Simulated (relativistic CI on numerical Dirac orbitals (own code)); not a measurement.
Line list: Electric-dipole lines, Cf69+

These numbers are calculated, not measured: Dirac-Coulomb-Breit CI, separate exchange-only KLI orbitals for each configuration, a model potential for QED, unscaled Slater integrals (own radial code, finite nucleus).

CI space (outside the closed core [Ar]): 3d¹⁰4s, 3d¹⁰4p, 3d¹⁰4d, 3d¹⁰4f, 3d¹⁰5s, 3d¹⁰5p, 3d¹⁰5d, 3d¹⁰5f, 3d¹⁰5g, 3d⁹4s², 3d¹⁰6s, 3d¹⁰6p, 3d¹⁰6d, 3d⁹4s4p, 3d¹⁰6f, 3d¹⁰7s, 3d⁹4s4d, 3d¹⁰8s, 3d⁹4s4f, 3d⁹4s5s, 3d⁹4s5p, 3d⁹4s5d, 3d⁹4s5f. Double excitations out of closed p, d and f shells are left out; levels of such configurations are missing from the list, as are those of other unlisted configurations, and high levels can miss mixing partners.

```csv
λ vac (Å),Lower,Upper,A (s⁻¹),gf,Branching (%)
2.7328,3d¹⁰4s ²S1/2 [1],3d⁹4s4f ²P°3/2 [121],1.14e+15,5.11e+00,99.9
2.7352,3d¹⁰4s ²S1/2 [1],3d⁹4s4f ²P°1/2 [119],1.38e+15,3.10e+00,99.9
2.7391,3d¹⁰4s ²S1/2 [1],3d⁹4s4f ²P°3/2 [115],2.35e+14,1.06e+00,99.8
2.8746,3d¹⁰4s ²S1/2 [1],3d⁹4s4f ²P°1/2 [106],9.73e+14,2.41e+00,99.9
2.8750,3d¹⁰4s ²S1/2 [1],3d⁹4s4f ²P°3/2 [105],9.91e+14,4.91e+00,99.9
4.6311,3d¹⁰4d ²D5/2 [5],3d¹⁰6f ²F°7/2 [33],3.81e+13,9.79e-01,70.0
6.1045,3d¹⁰4p ²P°3/2 [3],3d¹⁰5d ²D5/2 [12],3.14e+13,1.05e+00,89.4
6.5047,3d¹⁰4d ²D3/2 [4],3d¹⁰5f ²F°5/2 [13],5.86e+13,2.23e+00,92.2
6.7726,3d¹⁰4d ²D5/2 [5],3d¹⁰5f ²F°7/2 [14],6.37e+13,3.50e+00,99.3
7.5211,3d¹⁰4f ²F°5/2 [6],3d¹⁰5g ²G7/2 [15],1.10e+14,7.44e+00,96.2
7.6179,3d¹⁰4f ²F°7/2 [7],3d¹⁰5g ²G9/2 [16],1.12e+14,9.74e+00,99.8
12.319,3d¹⁰5d ²D3/2 [11],3d¹⁰6f ²F°5/2 [32],1.38e+13,1.88e+00,25.2
12.770,3d¹⁰5d ²D5/2 [12],3d¹⁰6f ²F°7/2 [33],1.55e+13,3.04e+00,28.6
17.879,3d⁹4s4p ²F°5/2 [27],3d⁹4s4d ²G7/2 [72],7.55e+12,2.89e+00,98.5
17.899,3d⁹4s4p ²F°7/2 [19],3d⁹4s4d ²G9/2 [46],7.54e+12,3.62e+00,99.0
17.968,3d¹⁰4p ²P°1/2 [2],3d¹⁰4d ²D3/2 [4],7.60e+12,1.47e+00,99.2
19.549,3d⁹4s² ²D5/2 [17],3d⁹4s4p ²D°5/2 [41],8.64e+12,2.97e+00,99.7
19.653,3d⁹4s² ²D5/2 [17],3d⁹4s4p ²P°3/2 [40],8.63e+12,2.00e+00,24.5
19.671,3d⁹4s² ²D3/2 [23],3d⁹4s4p ²F°5/2 [56],8.54e+12,2.97e+00,99.7
19.696,3d⁹4s² ²D5/2 [17],3d⁹4s4p ²F°7/2 [39],8.57e+12,3.99e+00,99.7
19.959,3d¹⁰4s ²S1/2 [1],3d¹⁰4p ²P°3/2 [3],5.80e+12,1.39e+00,100.0
37.213,3d¹⁰4d ²D3/2 [4],3d¹⁰4f ²F°5/2 [6],7.83e+11,9.75e-01,96.9
37.481,3d¹⁰5p ²P°1/2 [9],3d¹⁰5d ²D3/2 [11],2.37e+12,2.00e+00,9.2
38.188,3d¹⁰4p ²P°3/2 [3],3d¹⁰4d ²D5/2 [5],1.05e+12,1.38e+00,99.7
41.507,3d¹⁰5s ²S1/2 [8],3d¹⁰5p ²P°3/2 [10],1.77e+12,1.82e+00,8.7
45.888,3d¹⁰4d ²D5/2 [5],3d¹⁰4f ²F°7/2 [7],4.50e+11,1.14e+00,99.9
67.434,3d¹⁰6p ²P°1/2 [24],3d¹⁰6d ²D3/2 [30],9.12e+11,2.49e+00,3.5
78.524,3d¹⁰5p ²P°3/2 [10],3d¹⁰5d ²D5/2 [12],3.43e+11,1.90e+00,1.0
80.727,3d¹⁰5d ²D3/2 [11],3d¹⁰5f ²F°5/2 [13],2.72e+11,1.59e+00,0.4
99.734,3d¹⁰5d ²D5/2 [12],3d¹⁰5f ²F°7/2 [14],1.56e+11,1.86e+00,0.2
```

Terms are leading LS components. Brackets give the number of a level in order of energy, since labels repeat. The list gives strong lines, with weight on those to low levels, without lines whose two gauges differ by over a factor of 2.5, among the lowest 131 of 227 levels, so that lines to higher ones, which can be the strongest, are missing. Levels whose partners in the same complex of configurations lie outside the list can be far off, and so can their lines. Rates are taken at the computed energies, electric ones in the length gauge.

At this charge energies of transitions that change n are usually good to better than 1 %, and those within a shell (Δn = 0) to a few per cent.

From the table, what is the radiative lifetime of 3d¹⁰6f ²F°7/2?

The listed rates from this level add up to about 5.36e+13 s⁻¹, 99 % of its decay; with all channels τ = 1.84e-14 s.

LS names give the leading component of a level, which can be under half, so a name can repeat, a term be missing and a line seem to break the LS rules.

Timing: the run behind this needed 1.3 s (wall time) on one thread of Arm Neoverse V2. The host was shared with other jobs.
